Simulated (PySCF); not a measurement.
MP2, SCS-MP2 and SOS-MP2 from spin components

System: the 2-hydroxypropan-2-yl carbanion, (CH₃)₂C⁻–OH (C₃H₇O, charge -1; not its isomer isopropoxide), singlet, geometry from GFN2-xTB. Level: MP2/def2-SVP in PySCF. Sums are taken with unrounded values, so a last digit can differ.

The PySCF input:
```python
from pyscf import gto, scf, mp

mol = gto.Mole()
mol.atom = '''
    O     0.07243737    1.40320982   -0.19733602
    C    -0.00374291    0.03902709    0.51456769
    H     0.67877388    1.90342080    0.35574421
    C    -1.29548155   -0.57666788   -0.04347091
    C     1.16825520   -0.77939168   -0.07495182
    H    -1.32161314   -0.69032542   -1.14781489
    H     1.15603930   -0.89633139   -1.17974156
    H    -2.15685030    0.03773779    0.23654104
    H     2.12944108   -0.31822607    0.18678398
    H    -1.44057069   -1.57307732    0.39121968
    H     1.16109647   -1.78668206    0.35908608
'''
mol.basis = 'def2-svp'
mol.charge = -1
mol.verbose = 4
mol.build()

mf = scf.RHF(mol)
mf.kernel()

pt = mp.MP2(mf)
pt.kernel()
print('E(MP2) = %.10f' % pt.e_tot)
```

It gave an SCF energy of -192.272214 Eh, a same-spin correlation energy of -0.153100 Eh and an opposite-spin one of -0.488541 Eh.

Work out the MP2, SCS-MP2 (6/5 and 1/3) and SOS-MP2 (1.3 and 0) correlation and total energies.

MP2: -0.488541 + (-0.153100) = -0.641641 Eh, total -192.913855 Eh, as the program printed. SCS-MP2: 1.2 × (-0.488541) + (-0.153100)/3 = -0.637282 Eh, total -192.909496 Eh. SOS-MP2: 1.3 × (-0.488541) = -0.635103 Eh, total -192.907317 Eh. Opposite spins carry 76 % of the MP2 correlation; same-spin pairs are already kept apart by exchange.
